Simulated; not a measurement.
System: H₂F₂, charge 0, multiplicity 1. 
Structure (B3LYP-D3(BJ)/def2-TZVP minimum search):
```xyz
4

F      0.0522    -0.1126    -1.4136
H     -0.0002    -0.2197    -0.4895
F     -0.0549     0.0342     1.2965
H      0.0239     0.9251     1.5435
```
Charge 0, spin multiplicity 1.

PBE beside other levels, property by property. Valence correlation only, unless marked. Open shells are spin-unrestricted. Spin-orbit coupling is left out. No relativistic terms. Basis-set limits of correlation are two-point, X^-3; Hartree-Fock from the larger set. The bracket is a focal-point correction in the basis named. Atomisation energies are electronic, to ground-state atoms; the column to compare with has the core term from cc-pwCVTZ added, other frozen-core levels have none. Vertical energies are electronic, to the SCF solution reached for that spin. The coupled-cluster column is a level with limits of its own: (a) RI-MP2/CBS(aug-cc-pVTZ,aug-cc-pVQZ)+[CCSD(T)-MP2]/aug-cc-pVTZ; (b) CCSD(T)/CBS(aug-cc-pVTZ,aug-cc-pVQZ); (c) CCSD(T)/CBS(def2-TZVPPD,def2-QZVPPD).

```json
[
 {"property": "atomisation energy (kcal/mol)", "r2SCAN/def2-TZVPD": "279.7", "B2PLYP/def2-TZVPD": "280.4", "CCSD(T)/aug-cc-pVTZ": "283.3", "coupled cluster": "289.0 (b)"},
 {"property": "vertical triplet-singlet gap (eV)", "r2SCAN/def2-TZVPD": "9.62", "B2PLYP/def2-TZVPD": "10.78", "CCSD(T)/aug-cc-pVTZ": "10.54", "coupled cluster": "10.65 (a)"},
 {"property": "vertical ionisation energy to the doublet (eV)", "r2SCAN/def2-TZVPD": "14.52", "B2PLYP/def2-TZVPD": "15.34", "CCSD(T)/aug-cc-pVTZ": "15.34", "coupled cluster": "15.45 (c)"}
]
```

Task: What does PBE/def2-TZVPD give for each property, and on which side of coupled cluster does it fall?

Result: 
- atomisation energy: PBE lies 1.7 kcal/mol below coupled cluster; PBE gives 287.3 kcal/mol.
- vertical triplet-singlet gap: PBE lies 1.40 eV below coupled cluster; PBE gives 9.25 eV.
- vertical ionisation energy to the doublet: PBE lies 1.14 eV below coupled cluster; PBE gives 14.31 eV.
